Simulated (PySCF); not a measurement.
Molfile (atoms numbered from 1):
```
C6H9N
     RDKit          3D

 16 16  0  0  0  0  0  0  0  0999 V2000
    2.7805    0.7289   -1.2062 N   0  0  0  0  0  0  0  0  0  0  0  0
    2.0126    0.5710   -0.3539 C   0  0  0  0  0  0  0  0  0  0  0  0
    1.0263    0.3681    0.7023 C   0  0  0  0  0  0  0  0  0  0  0  0
   -0.1778    1.3406    0.5702 C   0  0  0  0  0  0  0  0  0  0  0  0
   -1.2943    0.4881   -0.0237 C   0  0  0  0  0  0  0  0  0  0  0  0
   -1.1031   -0.8546    0.6729 C   0  0  0  0  0  0  0  0  0  0  0  0
    0.4129   -1.0642    0.6480 C   0  0  0  0  0  0  0  0  0  0  0  0
    1.5487    0.5360    1.6571 H   0  0  0  0  0  0  0  0  0  0  0  0
    0.0663    2.2331   -0.0224 H   0  0  0  0  0  0  0  0  0  0  0  0
   -0.4644    1.6831    1.5766 H   0  0  0  0  0  0  0  0  0  0  0  0
   -2.2927    0.9251    0.1269 H   0  0  0  0  0  0  0  0  0  0  0  0
   -1.1457    0.3741   -1.1110 H   0  0  0  0  0  0  0  0  0  0  0  0
   -1.4632   -0.7857    1.7134 H   0  0  0  0  0  0  0  0  0  0  0  0
   -1.6497   -1.6811    0.1954 H   0  0  0  0  0  0  0  0  0  0  0  0
    0.7129   -1.5578   -0.2881 H   0  0  0  0  0  0  0  0  0  0  0  0
    0.7786   -1.6928    1.4718 H   0  0  0  0  0  0  0  0  0  0  0  0
  1  2  3  0
  2  3  1  0
  3  4  1  0
  4  5  1  0
  5  6  1  0
  6  7  1  0
  7  3  1  0
  3  8  1  0
  4  9  1  0
  4 10  1  0
  5 11  1  0
  5 12  1  0
  6 13  1  0
  6 14  1  0
  7 15  1  0
  7 16  1  0
M  END
```

Geometry: PBE0-D3(BJ)/def2-SVP; GIAO shifts from PySCF, gas phase, non-relativistic, averaged over equivalent atoms.

At PBE0/pcSseg-1 (164 basis functions, 16 s wall time on 1 thread of an x86-64 server CPU, shared host):
| atoms | δ (ppm) |
| --- | --- |
| N1 | 299.6 |
| C2 | 129.5 |
| C4/C7 | 34.6 |
| C5/C6 | 29.7 |
| C3 | 26.4 |
| H8 | 2.48 |
| H9/H15 | 1.83 |
| H10/H16 | 1.80 |
| H12/H14 | 1.66 |
| H11/H13 | 1.43 |

δ = σ(ref) − σ, references computed at the same level: $^{15}$N (σ = 265.67 ppm) vs NH3; TMS for $^{13}$C (σ = 184.41 ppm) and $^{1}$H (σ = 31.27 ppm).

Problem. Predict the values at PBE0/aug-cc-pVDZ on the same geometry.

Solution. 
```tsv
atoms	δ at PBE0/aug-cc-pVDZ	change
N1	267.0	-32.6
C2	122.7	-6.8
C4/C7	33.4	-1.2
C5/C6	29.5	-0.2
C3	26.4	+0.0
H8	2.78	+0.30
H9/H15	1.99	+0.16
H10/H16	1.91	+0.11
H12/H14	1.79	+0.13
H11/H13	1.57	+0.14
```

Shifts are taken against calculated references (same method and geometry level): $^{15}$N (269.84 ppm) vs NH3; TMS for $^{13}$C (195.12 ppm), $^{1}$H (31.39 ppm).

The largest change is at N1 (nitrile nitrogen). Cost: 242 basis functions, 40 s wall time on 1 thread of an Arm Neoverse V2, shared host. The order of the carbon signals is the same at both levels.

Experimental scales use liquid or dissolved standards, which lie at an offset from isolated NH3 (liquid NH3: subtract about 20 ppm). Unscaled 15N shifts of sp2 nitrogen come out 20 to 40 ppm too high even then.
